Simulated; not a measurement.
All-electron atom: Sg4+ in [Rn] 5f14 6d1 7d1 (not the ground configuration). Calculated with a radial shooting solver on a logarithmic mesh with Libxc functionals: Dirac Kohn-Sham, B86b exchange with PBE correlation, spin-unpolarised, spherical densities, finite nucleus; open shells fill j = l - 1/2 first; Fermi nuclear charge, rms radius 5.97 fm (estimated from 0.836 A^(1/3) + 0.57 fm).

X-ray form factor f0, the Fourier transform of the density (f0(0) = 102):

sin(theta)/lambda (1/angstrom),f0 (electrons)
0.05,100.965
0.1,98.311
0.15,94.769
0.2,90.689
0.25,86.214
0.3,81.557
0.4,72.595
0.5,64.863
0.6,58.469
0.8,48.801
1,41.893
1.25,35.523
1.5,30.529
2,22.697

Timing: the calculation behind this took 0.24 s on one thread (processor not recorded).
